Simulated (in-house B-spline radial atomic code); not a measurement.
Spin-orbit splittings of orbital energies (j = l + 1/2 less j = l - 1/2) and ratios of mean radii (lower j over upper j) along the 99-electron series, configuration [Rn] 5f13. Computed with a B-spline radial code for spherical atoms: Dirac-Hartree-Fock, average of the configuration, finite nuclei.

For ions that NIST doesn't list, the configuration is carried over from the isoelectronic series.

| ion | Z | splitting of 5f (eV) | radius ratio of 5f | splitting of 4f (eV) | radius ratio of 4f | splitting of 5p (eV) | radius ratio of 5p |
| --- | --- | --- | --- | --- | --- | --- | --- |
| Md2+ | 101 | 2.3903 | 0.96269 | 19.855 | 0.98272 | 104.56 | 0.87999 |
| No3+ | 102 | 2.6485 | 0.9691 | 21.019 | 0.98242 | 111.82 | 0.87745 |
| Lr4+ | 103 | 2.9469 | 0.97256 | 22.238 | 0.98212 | 119.56 | 0.87494 |
| Rf5+ | 104 | 3.2749 | 0.97472 | 23.511 | 0.98181 | 127.81 | 0.87243 |
| Db6+ | 105 | 3.6286 | 0.97618 | 24.838 | 0.9815 | 136.6 | 0.86991 |
| Sg7+ | 106 | 4.0066 | 0.97722 | 26.222 | 0.98118 | 145.95 | 0.86736 |
| Bh8+ | 107 | 4.4086 | 0.97798 | 27.663 | 0.98086 | 155.91 | 0.86476 |
| Hs9+ | 108 | 4.8345 | 0.97856 | 29.162 | 0.98054 | 166.5 | 0.86211 |
| Mt10+ | 109 | 5.2847 | 0.97899 | 30.722 | 0.98021 | 177.74 | 0.85941 |
| Ds11+ | 110 | 5.7596 | 0.97932 | 32.343 | 0.97987 | 189.7 | 0.85664 |
| Rg12+ | 111 | 6.2595 | 0.97957 | 34.028 | 0.97954 | 202.42 | 0.8538 |
| Cn13+ | 112 | 6.7853 | 0.97975 | 35.777 | 0.97919 | 215.92 | 0.85087 |
| Fl15+ | 114 | 7.9169 | 0.97997 | 39.476 | 0.9785 | 245.52 | 0.84475 |
| Mc16+ | 115 | 8.5239 | 0.98002 | 41.429 | 0.97814 | 261.72 | 0.84155 |
| Lv17+ | 116 | 9.1596 | 0.98003 | 43.453 | 0.97779 | 278.93 | 0.83824 |
| Ts18+ | 117 | 9.8244 | 0.98003 | 45.549 | 0.97742 | 297.22 | 0.83482 |
| Og19+ | 118 | 10.519 | 0.97999 | 47.72 | 0.97706 | 316.67 | 0.83129 |

**Question.** With what power of Z does the column «splitting of 4f (eV)» change over this range?

**Answer.** A fit of the logarithm of its size against log Z from Z = 101 to 118 has slope 5.64. An unscreened hydrogenic electron would give 4 at low Z; screening makes the apparent power larger near the neutral end, and relativity raises it again at high Z.

Run times: 17 timed runs behind this took 1.4 to 3.5 s of wall time each (median 1.7 s), on one thread (processor not recorded).
